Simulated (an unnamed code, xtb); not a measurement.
One start relaxed at several levels (xtb for GFN2-xTB, else the unnamed code in def2-TZVP with def2 ECPs; the unnamed code runs restricted): SbI3 (intended: SMILES [I][Sb]([I])[I]), every atom displaced at random, sigma 0.20 A.

```xyz
4

Sb     0.1880     0.7606     0.7371
I      1.4332    -1.7775     0.8458
I     -2.3621    -0.3157     0.3748
I      0.7408     1.3326    -1.9577
```
Charge 0, spin multiplicity 1.

Bonds are judged by distance (1.2 times the sum of covalent radii, 1.32 for bridging hydrogen, 1.5 where pieces are held stiffly; atoms across a flat four-ring of two O, N, S or halogen bridges, and doubly bridged s-block atoms, are not joined).

```
level     first stationary point  lowering from it (kcal/mol)  final structure  point group  I–Sb bonds (Å)  lowest mode (cm⁻¹)  rough cost (core-s, shared machine)
--------  ----------------------  ---------------------------  ---------------  -----------  --------------  ------------------  -----------------------------------
GFN2-xTB                 minimum                          0.0       same bonds          C3v           2.743                  55                                    -
PBE                      minimum                          0.0       same bonds          C3v           2.752                  50                                  200
PBE0                     minimum                          0.0       same bonds          C3v           2.719                  54                                  400
```
